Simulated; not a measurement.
Consider the formal hydrolysis of a B–C bond: `CC[BH][GeH3]` + H₂O → `O[BH][GeH3]` + ethane.

Isolated molecules relaxed with PBE0-D4/def2-TZVP; ΔE leaves out vibrations. CCSD(T)/CBS adds triple-zeta CCSD(T) − MP2 to the extrapolated MP2 energy (def2 sets, frozen cores). This one scheme is used for every species. For Ge outer-core shells are correlated without core-valence functions, which leaves a few kJ/mol of doubt a bond. Scalar relativity is left out up to krypton. Each species was taken in one conformer, which may not be the lowest.

`CC[BH][GeH3]`:

```xyz
13

C    -1.333    0.774   -0.591
C    -1.095   -0.055    0.662
B     0.334   -0.564    0.987
Ge    1.918   -0.414   -0.337
H    -0.986    0.251   -1.486
H    -2.391    1.005   -0.734
H    -0.793    1.723   -0.543
H    -1.676   -0.996    0.618
H    -1.510    0.436    1.554
H     0.511   -1.102    2.045
H     2.225    1.067   -0.647
H     1.572   -1.069   -1.691
H     3.223   -1.058    0.163
```

H₂O:

```xyz
3

O    -0.233    0.249   -0.187
H    -0.492   -0.468    0.395
H     0.726    0.219   -0.208
```

`O[BH][GeH3]`:

```xyz
8

O    -1.704   -0.296    0.660
B    -0.608    0.465    0.469
Ge    0.985   -0.332   -0.587
H    -2.400    0.144    1.159
H    -0.575    1.584    0.912
H     0.748   -1.776   -1.064
H     1.293    0.533   -1.826
H     2.262   -0.322    0.277
```

`CC`:

Cartesian coordinates in Å:
```
C 0.687 -0.304 -0.112
C -0.687 0.304 0.112
H 0.952 -0.311 -1.172
H 1.462 0.257 0.417
H 0.729 -1.336 0.244
H -0.952 0.311 1.172
H -1.462 -0.257 -0.417
H -0.729 1.336 -0.244
```

```json
{"species": "`CC[BH][GeH3]`", "CCSD/CBS(def2) energy (Eh)": "-2182.37328"}
{"species": "H₂O", "CCSD/CBS(def2) energy (Eh)": "-76.37179"}
{"species": "`O[BH][GeH3]`", "CCSD/CBS(def2) energy (Eh)": "-2179.09029"}
{"species": "`CC`", "CCSD/CBS(def2) energy (Eh)": "-79.70621"}
```

(1) Work out ΔE.

Largest T1 diagnostic among the species: 0.013.

## Answers

(1) ΔE = (-2179.09029) + (-79.70621) − (-2182.37328) − (-76.37179) = -0.05143 Eh = -32.3 kcal/mol. CCSD(T)/CBS gives -32.1 kcal/mol.

The D4 term adds +2.1 kcal/mol with B3LYP and +1.2 kcal/mol with PBE0; it sums over pairs of atoms, weighted by their polarisabilities, and B3LYP, whose exchange is more repulsive, gets the larger term. In def2-TZVPP, CCSD(T) changes the Hartree–Fock value by +3.2 kcal/mol (the triples alone add +0.1 kcal/mol) and MP2 changes it by +3.4 kcal/mol.

B3LYP here is the variant with VWN-RPA as its local correlation; programs differ in this.

Wall times of runs on species here (3 to 13 atoms): PBE0-D4/def2-TZVPP single point (4 runs), 0.2 to 3.5 s each on 2 to 4 threads; PBE0-D4/def2-TZVP relaxation (4 runs), 0.8 to 28 s each on 2 to 4 threads; CCSD(T)/def2-TZVPP single point (4 runs), 0.3 s to 4.3 min each on 2 to 4 threads; PBE0-D4/def2-TZVP vibrational analysis (3 runs), 0.8 to 53 s each on 2 threads. They ran on Arm Neoverse V1 or Intel Xeon Platinum 8581C (where recorded). Some hosts were shared, so the times are rough. The program was a development build.
